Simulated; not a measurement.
Task: Species: neutral californium. Configuration: [Rn] 5f10 7s1 7d1 (not the ground configuration). All-electron calculation, non-relativistic Kohn-Sham, r2SCAN, spin-polarised, spherical densities, point nucleus; open shells are filled with parallel spins first (spin-orbit coupling, left out, can overturn this in heavy ions); meta-GGA in the generalised Kohn-Sham scheme; relativity is left out, which matters for an element this heavy. Program: a radial shooting solver on a logarithmic mesh with Libxc functionals. Some entries of the table are withheld. Estimate them.

orbital  occ.  eigenvalue (eV)  <1/r> (bohr^-1)  r(max) (bohr)
1s up       1        -114654.7            97.43        0.01024
1s down     1        -114654.7            97.43        0.01024
2s up       1        -20176.24            23.18        0.05531
2s down     1        -20176.21            23.18        0.05531
2p up       3        -19556.09            23.22        0.04279
2p down     3        -19556.06            23.22        0.04279
3s up       1        -5201.099            9.189         0.1488
3s down     1        -5199.989            9.189         0.1488
3p up       3        -4894.185            9.149         0.1393
3p down     3        -4893.186            9.149         0.1393
3d up       5        -4321.395            9.100         0.1084
3d down     5        -4320.698            9.101         0.1084
4s up       1        -1361.048            4.223         0.3217
4s down     1        -1360.898            4.222         0.3217
4p up       3        -1215.389            4.145         0.3179
4p down     3        -1215.183            4.144         0.3179
4d up       5        -943.4592            3.998         0.3047
4d down     5        -943.1044            3.998         0.3047
4f up       7        -565.4908            3.782         0.2558
4f down     7        -564.7499            3.781         0.2559
5s up       1        -301.0535            1.983         0.6521
5s down     1        -297.8827            1.989         0.6511
5p up       3        -242.2001            1.895         0.6688
5p down     3        -238.8802            1.901         0.6675
5d up       5        -138.1056            1.699         0.7087
5d down     5        -134.5352            1.703         0.7070
6s up       1         -43.0677              (1)          1.404
6s down     1         -41.2426              (2)          1.419
6p up       3         -26.8730           0.7292          1.538
6p down     3         -25.5322           0.7131          1.559
5f up       7         -16.9048            1.232         0.8325
5f down     3         -13.5149            1.217         0.8325
7s up       1          -5.6849           0.2812          3.835
7d up       1          -0.7019           0.1067          10.35

Result: 
(1) 6s up <1/r> (bohr^-1): 0.8280
(2) 6s down <1/r> (bohr^-1): 0.8100

Timing: the run behind this took 0.29 s on one thread (processor not recorded).
